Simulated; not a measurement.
Program: an electronic-structure code.

input.yaml

```yaml
crystal:
  periodic: [false, false, false]
  atoms:
    - { symbol: "N", position_ang: [-0.80138, 0.767772, -1.236842] }
    - { symbol: B, position_ang: [0.068908, 0.819609, -0.15558] }
    - { symbol: Ge, position_ang: [0.543095, -0.895106, 0.915798] }
    - { symbol: H, position_ang: [-1.248848, -0.081989, -1.564847] }
    - { symbol: H, position_ang: [-1.054433, 1.587196, -1.780604] }
    - { symbol: H, position_ang: [0.543439, 1.890328, 0.144654] }
    - { symbol: H, position_ang: [2.061901, -1.197781, 0.893091] }
    - { symbol: H, position_ang: [-0.171057, -2.157045, 0.358869] }
    - { symbol: H, position_ang: [0.146975, -0.779384, 2.408362] }
basis:
  gaussian: { orbitals: def2-SVP }
hamiltonian:
  xc: b3lyp
neb:
  order_check: false
  images: 9
  f_tol: 0.5
  max_iterations: 8
  final_atoms:
    - { symbol: "N", position_ang: [-0.80138, 0.767772, -1.236842] }
    - { symbol: B, position_ang: [0.068908, 0.819609, -0.15558] }
    - { symbol: Ge, position_ang: [0.543095, -0.895106, 0.915798] }
    - { symbol: H, position_ang: [-1.248848, -0.081989, -1.564847] }
    - { symbol: H, position_ang: [-1.054433, 1.587196, -1.780604] }
    - { symbol: H, position_ang: [0.543439, 1.890328, 0.144654] }
    - { symbol: H, position_ang: [2.061901, -1.197781, 0.893091] }
    - { symbol: H, position_ang: [-0.171057, -2.157045, 0.358869] }
    - { symbol: H, position_ang: [0.146975, -0.779384, 2.408362] }
  initial_path: idpp
```

Command:

```bash
$ dft run input.yaml --threads 1 --pin off --max-ram 2048MiB --backend cpu --events-out ev --progress --plain --runs-dir out
```

Problem. Does this input run?

Solution. The program refused the input.

```
Error: invalid value for `neb.final_atoms`: is identical to crystal.atoms — the two endpoints must differ for a path to exist
```

Run time: the B3LYP/def2-SVP path search behind this (9 atoms in its input) lasted 0.06 s of wall time on one thread of Intel Xeon at 2.5 GHz (Skylake/Cascade Lake). The host was shared with other jobs. The program was a development build.
